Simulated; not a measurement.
## A rate constant, worked out

An elementary step of AlNH4Cl2O, closed shell (AlNH₂Cl₂ ([NH2][Al]([Cl])[Cl]) + H₂O → AlHCl₂O ([OH][Al]([Cl])[Cl]) + NH₃ (still joined by a long Al–N bond); Al–N, H–O broken or loosened, Al–O, N–H formed or tightened). The start structure is the complex of the reactants, bound by 1.00 eV, and the electronic barrier above it is 0.245 eV by CCSD(T) at an estimated basis limit (MP2 extrapolated from triple and quadruple zeta, plus CCSD(T) − MP2 in triple zeta). Computed with an electronic-structure code (basis: def2-TZVPP and def2-QZVPP); correlated methods freeze the cores. Extrapolation: Hartree–Fock as exp(−7.88 √X), correlation as X^−2.97. Harmonic wavenumbers at PBE0-D4/def2-TZVP, in cm⁻¹:

Start: 110, 122, 144, 167, 221, 234, 339, 402, 432, 499, 521, 599, 699, 731, 802, 1570, 1595, 3586, 3670, 3702, 3853.

Saddle: 794i, 132, 135, 157, 209, 351, 374, 493, 523, 563, 681, 709, 731, 770, 844, 1468, 1572, 2002, 3564, 3650, 3892.

Question: Work out the transition-state-theory rate constant at 600 K from these numbers alone (harmonic vibrations; rotation, path degeneracy and anharmonicity left out), and the Wigner tunnelling factor. Use 1 cm⁻¹ = 1.2398 × 10⁻⁴ eV and k_B = 8.617 × 10⁻⁵ eV/K.

Answer: Zero-point energies, half the sums: start 23998/2 cm⁻¹ = 1.4877 eV; saddle, real modes only, 22820/2 cm⁻¹ = 1.4147 eV.
Barrier with zero-point energy: 0.245 + 1.4147 − 1.4877 = 0.1720 eV.
k_BT = 0.05170 eV, so the barrier is 3.33 k_BT.
Vibrational partition functions from the zero-point level, ln q = −Σ ln(1 − exp(−hν/k_BT)): start 9.982, saddle 7.755.
k = (k_BT/h) exp(ln q‡ − ln q) exp(−E0/k_BT), with log₁₀(k_BT/h in s⁻¹) = 13.10: log₁₀ k = 13.10 + (-2.227 − 3.33)/2.3026 = 10.69, so k ≈ 5 × 10^(10) s⁻¹.
Wigner factor: 1 + (hν‡/k_BT)²/24 = 1 + (1.90)²/24 = 1.15. A change of 1 kcal/mol (0.043 eV) in the barrier would change k by a factor of 2.3 at this temperature.

No T1 diagnostic of these runs exceeds 0.009.

The step is the kind of ligand exchange by which a precursor binds to a hydroxyl group, or is hydrolysed, in atomic layer deposition of oxides.

Labels in which every atom is bracketed show which atoms are joined, not bond orders.

For scale, one of the runs: CCSD(T)/def2-TZVPP, 244 basis functions (an equivalent command: `dft run in.yaml --threads 4`). Time: 2.3 min of wall clock on 4 CPU threads; the host was shared. Peak host memory: 4.6 GiB.
